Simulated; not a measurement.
Reaction (formal exchange of groups at the Al–C bond): `O=C/C=[CH]/[AlH2]` + `CC(O)CO` → `C[CH]([AlH2])CO` + `O=C/C=C\O`

Program: an electronic-structure code. Geometries: PBE0-D4/def2-TZVP. ΔE: electronic, gas phase. CBS: MP2 limit from def2 TZ/QZ plus the TZ coupled-cluster correction, frozen cores. Double bonds are as drawn, so ΔE can hold a change between cis and trans. DFT in def2-TZVPP. Each species was taken in one conformer, which may not be the lowest.

`O=C/C=[CH]/[AlH2]`:

Z-matrix (Å, degrees):
```
C
C 1 1.485
O 1 1.204 2 124.2
H 1 1.110 2 115.4 3 180.0
C 2 1.340 1 122.6 3 0.0
H 2 1.090 1 115.6 3 -180.0
Al 5 1.948 2 120.7 1 -180.0
H 5 1.091 2 114.7 1 -0.0
H 7 1.584 5 121.4 2 180.0
H 7 1.586 5 116.3 2 -0.0
```

`CC(O)CO`:

Z-matrix (Å, degrees):
```
C
C 1 1.509
H 1 1.092 2 111.0
H 1 1.091 2 110.0 3 -120.0
H 1 1.093 2 110.4 3 120.8
O 2 1.411 1 108.2 3 177.9
C 2 1.513 1 112.0 3 -60.8
H 2 1.102 1 109.5 3 58.4
H 6 0.964 2 106.2 1 169.1
O 7 1.417 2 107.0 1 -177.8
H 7 1.098 2 110.0 1 61.3
H 7 1.098 2 108.9 1 -57.8
H 10 0.959 7 109.2 2 165.4
```

`C[CH]([AlH2])CO`:

```xyz
14

C     0.953    0.873    0.798
C     0.010   -0.241    0.335
Al   -1.826   -0.016    1.006
C     0.076   -0.467   -1.157
O     1.393   -0.857   -1.515
H     0.690    1.833    0.341
H     0.917    1.010    1.882
H     1.987    0.656    0.520
H     0.340   -1.182    0.809
H    -3.085   -0.419    0.118
H    -2.047    0.545    2.478
H    -0.201    0.459   -1.687
H    -0.644   -1.242   -1.460
H     1.437   -0.953   -2.469
```

`O=C/C=C\O`:

Z-matrix (Å, degrees):
```
C
C 1 1.428
O 1 1.235 2 123.3
H 1 1.103 2 117.8 3 -180.0
C 2 1.361 1 118.6 3 0.0
H 2 1.080 1 120.8 3 -180.0
O 5 1.306 2 123.5 1 -0.0
H 5 1.088 2 122.4 1 180.0
H 7 1.010 5 105.2 2 -0.0
```

```
             level  ΔE (eV)
         r2SCAN-D4    -0.45
CCSD(T)/def2-TZVPP    -0.16
```

What does CCSD(T)/CBS give? (Best estimate.)

Computed: -0.17 eV. The listed levels differ from it by -0.28, 0.01 eV.

Largest T1 diagnostic among the species: 0.018.

In def2-TZVPP, CCSD(T) changes the Hartree–Fock value by −0.26 eV (the triples alone add −0.07 eV) and MP2 changes it by −0.34 eV. From PBE to PBE0 (25 % exact exchange), in def2-TZVPP and without D4, ΔE moves by +0.11 eV.

CCSD(T)/CBS has its own doubt, a few kJ/mol and more with outer-core shells, so smaller differences from it don't rank the levels.

Wall times of runs on species here (9 to 14 atoms): PBE0-D4/def2-TZVPP single point (4 runs), 2.3 to 4.2 s each; r2SCAN-D4/def2-TZVPP single point (4 runs), 3 to 7.5 s each; PBE0-D4/def2-TZVP relaxation (4 runs), 21 to 38 s each; PBE0-D4/def2-TZVP vibrational analysis (3 runs), 84 s to 2.8 min each; CCSD(T)/def2-TZVPP single point (4 runs), 42 s to 6.6 min each. They ran on 2 to 4 threads of AMD EPYC 7B13 or Arm Neoverse V2 (where recorded). Some hosts were shared, so the times are rough. The program was a development build.
